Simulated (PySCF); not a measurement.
**Computed vibrations of [Hf(mal)]3+**

[Hf(mal)]3+ (singlet). PySCF 2.14.0, RKS PBE0, Hf def2-SVP with ECP60, O def2-SVP, C def2-SVP, H def2-SVP; non-relativistic Hamiltonian with scalar-relativistic core potentials where named; density fitting; no spin-orbit coupling. Central differences of gradients.

```xyz
9

Hf    0.0000    0.0000   -0.6538
O     1.2306    0.0000    0.7642
O    -1.2306    0.0000    0.7642
C     1.2191    0.0000    2.1096
C    -1.2191    0.0000    2.1096
C     0.0000    0.0000    2.7865
H     2.2184    0.0000    2.5863
H    -2.2184    0.0000    2.5863
H     0.0000    0.0000    3.8897
```

Run from Python with OMP_NUM_THREADS=2. Where DIIS fails, smearing, a level shift and second-order steps follow.
It took 110 s on 2 threads of Arm Neoverse V1 (shared host).

What are the harmonic wavenumbers and infrared intensities?

Modes are labelled in C2v; negative numbers are unstable modes, those under 60 cm⁻¹ near the noise; a finer grid moves soft modes by up to 10 cm⁻¹.
```json
{"cm⁻¹": "198", "km/mol": "20.6", "symmetry": "b1"}
{"cm⁻¹": "276", "km/mol": "0.0", "symmetry": "a2"}
{"cm⁻¹": "362", "km/mol": "0.6", "symmetry": "a1"}
{"cm⁻¹": "417", "km/mol": "71.6", "symmetry": "b1"}
{"cm⁻¹": "458", "km/mol": "43.9", "symmetry": "b2"}
{"cm⁻¹": "548", "km/mol": "1.9", "symmetry": "b2"}
{"cm⁻¹": "667", "km/mol": "1.1", "symmetry": "a1"}
{"cm⁻¹": "824", "km/mol": "18.1", "symmetry": "b1"}
{"cm⁻¹": "868", "km/mol": "7.5", "symmetry": "a1"}
{"cm⁻¹": "1011", "km/mol": "2.4", "symmetry": "b1"}
{"cm⁻¹": "1012", "km/mol": "0.0", "symmetry": "a2"}
{"cm⁻¹": "1013", "km/mol": "34.5", "symmetry": "b2"}
{"cm⁻¹": "1046", "km/mol": "74.6", "symmetry": "a1"}
{"cm⁻¹": "1176", "km/mol": "27.2", "symmetry": "b2"}
{"cm⁻¹": "1249", "km/mol": "309.9", "symmetry": "a1"}
{"cm⁻¹": "1341", "km/mol": "2.4", "symmetry": "b2"}
{"cm⁻¹": "1460", "km/mol": "1.9", "symmetry": "a1"}
{"cm⁻¹": "1554", "km/mol": "417.4", "symmetry": "b2"}
{"cm⁻¹": "3138", "km/mol": "11.9", "symmetry": "a1"}
{"cm⁻¹": "3142", "km/mol": "241.5", "symmetry": "b2"}
{"cm⁻¹": "3154", "km/mol": "253.4", "symmetry": "a1"}
```

Is this a minimum?

Yes. Ideal gas at 298.15 K and 1 bar: S = 322.9 J/(mol K), Cp = 88.4 J/(mol K), H − H(0 K) = 16.6 kJ/mol (rigid rotor, harmonic modes, spin degeneracy alone).
